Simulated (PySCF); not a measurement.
Spinor energies of Cf⁹⁶⁺ (californium, charge +96)

Start: 1s2. Calculated with PySCF 2.14 in an even-tempered Gaussian basis (14 s from 430 bohr⁻², ratio 2.4; 12 p from 550 bohr⁻², ratio 2.4; 3 d from 1700 bohr⁻², ratio 2.6; 3 f from 2600 bohr⁻², ratio 2.6): generalised Hartree-Fock with the X2C-1e Hamiltonian and a Gaussian nucleus; one run each with spin-orbit coupling (SO) switched off, then screened by Boettger's factors, then bare.

```csv
spinor shell,electrons,"ε, spin-free (eV)","ε, screened SO (eV)","ε, bare SO (eV)",weight of nominal j (screened SO),"rms radius, screened SO (bohr)"
1s1/2,2,-151095.9,-151095.9,-151095.9,1.000,0.0137
```

| quantity | spin-free | screened SO | bare SO |
| --- | --- | --- | --- |
| E (hartree) | -11192.06420 | -11192.06420 | -11192.06420 |
| M_J | 0 | 0 | 0 |
| ⟨J²⟩ | 0.000 | 0.000 | 0.000 |
| ⟨L²⟩ | 0.000 | 0.000 | 0.000 |
| ⟨S²⟩ | 0.000 | 0.000 | 0.000 |

Breit and QED terms are absent; they matter most for the inner s and p1/2 levels.

Densities and radii are taken from the X2C orbitals without a picture-change correction, which distorts them close to the nucleus.

Without spin-orbit coupling the j labels of p, d and f shells carry no meaning; the spin-free column gives the mean over the occupied spinors of each nl shell.
